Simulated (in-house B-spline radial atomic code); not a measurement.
Orbital energies and mean radii along the 39-electron series, configuration 1s2 2s2 2p6 3s2 3p6 3d10 4s2 4p6 4d3/2(3). The effective charge is n√(-2ε), a non-relativistic measure. Computed with a B-spline radial code for spherical atoms: Dirac-Hartree-Fock, jj configuration that fills j = l - 1/2 first, finite nuclei.

```csv
ion,Z,energy of 3d3/2 (Eh),mean radius of 3d3/2 (bohr),energy of 4d3/2 (Eh),mean radius of 4d3/2 (bohr),energy of 3p3/2 (Eh),mean radius of 3p3/2 (bohr),energy of 4p3/2 (Eh),mean radius of 4p3/2 (bohr),effective charge of 3d3/2
Bi44+,83,-176.1,0.1519,-82.94,0.35231,-193.51,0.17483,-90.06,0.36451,56.302
Po45+,84,-182.63,0.1495,-86.324,0.34598,-200.34,0.17221,-93.589,0.35837,57.335
At46+,85,-189.27,0.14718,-89.777,0.33987,-207.29,0.16967,-97.187,0.35242,58.368
Rn47+,86,?,?,?,?,?,?,?,?,?
Fr48+,87,?,?,?,?,?,?,?,?,?
Ra49+,88,-209.93,0.14058,-100.54,0.32272,-228.87,0.16242,-108.39,0.33566,61.472
Ac50+,89,-217.07,0.1385,-104.27,0.31737,-236.31,0.16013,-112.26,0.3304,62.507
Th51+,90,-224.32,0.13647,-108.06,0.31218,-243.88,0.1579,-116.21,0.3253,63.544
```

Problem. Fill in the row of Rn47+.

Solution. energy of 3d3/2 (Eh): -196.04; mean radius of 3d3/2 (bohr): 0.14491; energy of 4d3/2 (Eh): -93.297; mean radius of 4d3/2 (bohr): 0.33397; energy of 3p3/2 (Eh): -214.36; mean radius of 3p3/2 (bohr): 0.16719; energy of 4p3/2 (Eh): -100.85; mean radius of 4p3/2 (bohr): 0.34666; effective charge of 3d3/2: 59.403.

Problem. Fill in the row of Fr48+.

Solution. energy of 3d3/2 (Eh): -202.92; mean radius of 3d3/2 (bohr): 0.14272; energy of 4d3/2 (Eh): -96.885; mean radius of 4d3/2 (bohr): 0.32825; energy of 3p3/2 (Eh): -221.55; mean radius of 3p3/2 (bohr): 0.16478; energy of 4p3/2 (Eh): -104.59; mean radius of 4p3/2 (bohr): 0.34107; effective charge of 3d3/2: 60.437.

Problem. How does the screening of 3d3/2 change?

Solution. Z less the effective charge goes from 26.70 at Z = 83 to 26.46 at Z = 90; as the effective charge is taken from the energy by the non-relativistic formula, relativistic binding enters this too.

Time and hardware: 8 timed runs behind this needed 0.35 to 0.55 s of wall time each (median 0.47 s), on one thread (processor not recorded).
